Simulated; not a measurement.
Es3+, configuration [Rn] 5f8.75 7s1.25 (fractional occupations, a model configuration).

Method: scalar-relativistic Kohn-Sham, BLYP, spin-unpolarised, spherical densities, finite nucleus; Fermi nuclear charge, rms radius 5.85 fm (estimated from 0.836 A^(1/3) + 0.57 fm); computed with a radial shooting solver on a logarithmic mesh with Libxc functionals.

Energy parts (hartree):
part                       energy
total                 -33793.6572
kinetic                41068.0994
electron-nucleus      -86629.5849
Hartree                12307.6146
exchange-correlation    -539.7863

Orbitals (lengths in bohr, moments of r in powers of bohr; <r^-3> diverges for s and p1/2):
| orbital | occ. | eigenvalue (hartree) | <r^-3> | <r> | <r^4> |
|---|---|---|---|---|---|
| 1s | 2 | -5109.556 | - | 0.01220 | 1.312e-07 |
| 2s | 2 | -984.5500 | - | 0.05115 | 0.00001728 |
| 2p | 6 | -795.4803 | 65340 | 0.04872 | 0.00001707 |
| 3s | 2 | -255.4073 | - | 0.1322 | 0.0006077 |
| 3p | 6 | -203.7942 | 16320 | 0.1382 | 0.0007701 |
| 3d | 10 | -163.9160 | 1686 | 0.1262 | 0.0006014 |
| 4s | 2 | -68.83563 | - | 0.2841 | 0.01183 |
| 4p | 6 | -52.02404 | 4460 | 0.3093 | 0.01710 |
| 4d | 10 | -36.83772 | 426.1 | 0.3197 | 0.02103 |
| 4f | 14 | -21.38228 | 98.03 | 0.3100 | 0.02161 |
| 5s | 2 | -16.87823 | - | 0.5774 | 0.1934 |
| 5p | 6 | -11.49100 | 1147 | 0.6536 | 0.3258 |
| 5d | 10 | -6.30102 | 92.39 | 0.7535 | 0.6197 |
| 5f | 8.75 | -1.54580 | 11.91 | 1.048 | 3.265 |
| 6s | 2 | -3.46019 | - | 1.244 | 4.235 |
| 6p | 6 | -2.13481 | 195.2 | 1.532 | 10.10 |
| 7s | 1.25 | -0.98631 | - | 2.858 | 114.7 |

The highest occupied level is 7s at -26.839 eV. Summed over all electrons, <r^2> = 56.04 bohr^2, which gives a Langevin (diamagnetic) susceptibility term of -44.4 x 10^-6 cm^3/mol. The electron density at the nucleus is 1.256e+07 e/bohr^3 (large components only). The density falls to 0.001 e/bohr^3 at r = 4.04 bohr.

The calculation behind this took 0.13 s (wall time) on one thread (processor not recorded).
